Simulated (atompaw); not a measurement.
Building the PAW (atompaw) potential for gold (PBE, scalar-relativistic).

Input for atompaw 4.2.0.5:

```
Au 79
GGA-PBE scalarrelativistic loggrid 2001 logderivrange -11 5 401
6 6 5 4 0 0
6 0 0
6 1 0
0 0 0
c
c
c
c
v
v
c
c
c
v
v
c
c
v
v
3
2.25 2.25 1.95 1.95
n
n
y
0.75
n
y
-4.2
n
custom rrkj gramschmidtortho besselshape
4 1 troulliermartins
1.20
2.25
1.90
2.25
2.25
2.25
0.95
0.95
PWSCFOUT
UPFDX 0.0125d0 UPFXMIN -7.d0 UPFZMESH 79.d0
END
```

Command:

```bash
atompaw < Au.input > Au.log
```

The program printed (summary file):

```
[... start of the log left out ...]
         rc =    2.2513089236103467
        irc =         1481
   rc_shape =    2.2513089236103467
    rc_vloc =    1.9624232408689857
    rc_core =    1.9624232408689857
   Vloc: Norm-conserving Troullier-Martins with l= 4;e=   1.0000E+00
   Projector type: RRKJ pseudization + Gram-Schmidt ortho.
   Bessel compensation charge shape zeroed at rc

 Number of basis functions     8
 No.   n  nodes  l      Energy         Cp coeff         Occ
  1    5    4    0   -0.8590397E+01  0.1000000E+01  0.2000000E+01
  2    6    5    0   -0.9710042E+00  0.4621850E+00  0.0000000E+00
  3    5    3    1   -0.5023189E+01  0.1000000E+01  0.6000000E+01
  4    6    4    1   -0.4932717E+00  0.1799288E+01  0.0000000E+00
  5    5    2    2   -0.1126606E+01  0.1000000E+01  0.1000000E+02
  6  999    3    2    0.7500000E+00  0.1778211E+02  0.0000000E+00
  7    4    0    3   -0.6584133E+01  0.1000000E+01  0.1400000E+02
  8  999    1    3   -0.4200000E+01  0.2303102E+00  0.0000000E+00

 Eigenvalues of overlap operator (in the basis of projectors):
    1       -5.40515951E+02
    2        1.69096699E-01
    3        4.61044197E-01
    4        7.84574492E-01
    5        6.62157272E+00
    6        6.72765415E+00
    7        9.67548243E+02
    8        3.12319887E+03

The overlap operator has at least one negative eigenvalue!
It might be not positive definite...
Program is stopping.
This probably means that your projectors are too similar
or that your PAW basis is incomplete.
Advice: try to change your input parameters (f.i. : reference energies).
```

The run stopped because the overlap operator built from these waves and projectors is not positive definite.

The run took about 14 s on one core of a shared server CPU.
